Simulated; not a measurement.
Values are calculated unless marked as measured or tabulated.
Exchange energies: the exact (Fock) value of the Kohn-Sham orbitals and density-functional approximations, in hartree. Species: Cf68+ [Ar] 3d10 4s2; Lu3+ [Xe] 4f14; Bh [Rn] 5f14 6d5 7s2; Ac3+ [Rn]; Zn [Ar] 3d10 4s2. Level of theory: non-relativistic Kohn-Sham, exchange-only LDA, spin-polarised, spherical densities, point nucleus (a radial shooting solver on a logarithmic mesh with Libxc functionals). Every spin shell is full or empty, so the densities are truly spherical. Functionals are evaluated on that one density, not self-consistently.

functional     Cf68+      Lu3+        Bh      Ac3+        Zn
exact       -307.627  -281.810  -552.857  -407.764  -69.3055
LDA          -292.03   -271.05   -534.48   -392.79   -65.432
B88          -307.48   -282.64   -553.13   -407.85   -69.638
PBE          -306.06   -281.44   -551.05   -406.22   -69.301
PBEsol       -300.33   -277.09   -544.05   -400.57   -67.712
revPBE       -306.64   -281.72   -551.41   -406.54   -69.449
PW91         -307.29   -282.57   -553.05   -407.77   -69.605
PW86         -306.72   -281.48   -550.19   -405.86   -69.709
WC           -304.56   -280.57   -549.83   -405.18   -68.855
AM05         -293.37   -271.69   -535.30   -393.52   -65.793
SOGGA        -300.27   -277.06   -544.02   -400.54   -67.699
G96          -308.53   -283.73   -555.50   -409.52   -69.790
MS2          -305.37   -280.52   -549.08   -404.88   -69.298
MVS          -307.22   -282.42   -552.96   -407.85   -69.486

Run times: 5 timed runs behind this needed 0.23 to 0.45 s of wall time each (median 0.36 s), on one thread (processor not recorded).
